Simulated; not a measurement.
# Which is lower?

Two relaxed structures of CH$_{3}$Cl$_{2}$Si (charge +1), closed shell (PBE0-D4/def2-TZVP; forces vanish, vibrations not checked).

A:

```xyz
7
angstrom
Si -0.3355 0.8157 -0.3069
C 0.3712 -0.8990 0.2827
Cl -0.6311 -2.1676 0.5567
Cl 1.9729 -1.0874 0.5795
H -1.5393 0.4714 -1.0847
H -0.6155 1.4247 1.0151
H 0.7774 1.4422 -1.0424
```

B:

```csv
atom,x (Å),y (Å),z (Å)
Si1,-0.2404,0.5088,-0.5952
C2,0.3484,-0.9189,0.1851
Cl3,-0.7999,-2.2942,0.2420
Cl4,1.8692,-1.2747,0.8083
H5,-1.6423,0.5169,-1.0364
H6,-1.1170,-2.3690,1.5123
H7,0.6896,1.6294,-0.7815
```

Computed with an electronic-structure code (basis: def2-TZVPP); correlated methods freeze the cores. B3LYP uses VWN-RPA correlation.

Problem. Which structure is lower at CCSD(T), and by how much? (To be estimated.)

Solution. Computed: A, by 1.613 eV (electronic energy, against the other). By their contacts, A is CH₃Cl₂Si ([SiH3][C]([Cl])[Cl]), total charge +1 and B is CH₃Cl₂Si ([SiH2][C]([Cl])[ClH]), total charge +1.

All methods give the same order:

```csv
method,E(B) − E(A) (eV)
PBE-D4,1.504
r2SCAN-D4,1.602
PBE0-D4,1.522
B3LYP-D4,1.595
wB97M-V,1.580
HF,1.902
MP2,1.535
CCSD,1.623
CCSD(T),1.613
```

The T1 diagnostic stays at or below 0.019.

Labels in which every atom is bracketed show which atoms are joined, not bond orders.

For scale, one of the runs: CCSD(T)/def2-TZVPP, 199 basis functions, launched by `dft run in.yaml --threads 2 --pin off --events-out ev --progress --plain --max-ram 4352MiB`. Time: 61 s of wall clock on 2 CPU threads of an Arm Neoverse V2; the host was shared. Peak host memory: 2.1 GiB.
